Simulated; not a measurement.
Consider the formal exchange of groups at a Ga–N bond: `[CH3][Ga]([NH2])[SH]` + `CF` → `[CH3][Ga]([SH])[CH2]F` + NH₃.

Calculated with an electronic-structure code (gas phase, PBE0-D4/def2-TZVP geometries, no zero-point term in ΔE). CCSD(T)/CBS is the MP2 limit (def2-TZVPP, def2-QZVPP) plus CCSD(T) − MP2 in def2-TZVPP, frozen cores. This one scheme is used for every species. For Ga outer-core shells are correlated without core-valence functions, which leaves a few kJ/mol of doubt a bond. Scalar relativity is left out up to krypton. Each species was taken in one conformer, which may not be the lowest.

```
                species  MP2/def2-TZVPP energy (Eh)
 `[CH3][Ga]([NH2])[SH]`                 -2417.51831
                   `CF`                  -139.53433
`[CH3][Ga]([SH])[CH2]F`                 -2500.56920
                    NH₃                   -56.45581
```

(1) Work out ΔE.

Largest T1 diagnostic among the species: 0.012.

## Answers

(1) ΔE = (-2500.56920) + (-56.45581) − (-2417.51831) − (-139.53433) = 0.02763 Eh = +0.75 eV. CCSD(T)/CBS gives +0.71 eV.

In def2-TZVPP, CCSD(T) changes the Hartree–Fock value by −0.13 eV (the triples alone add −0.02 eV) and MP2 changes it by −0.09 eV. From PBE to PBE0 (25 % exact exchange), in def2-TZVPP and without D4, ΔE moves by +0.06 eV.

Wall times of runs on species here: MP2/def2-QZVPP single point (2 runs), 3.5 to 28 s each. They ran on 2 to 4 threads of AMD EPYC 7R13 or Arm Neoverse V2, plus one NVIDIA H100 GPU for one of the runs. Shared hosts and GPUs; development build.
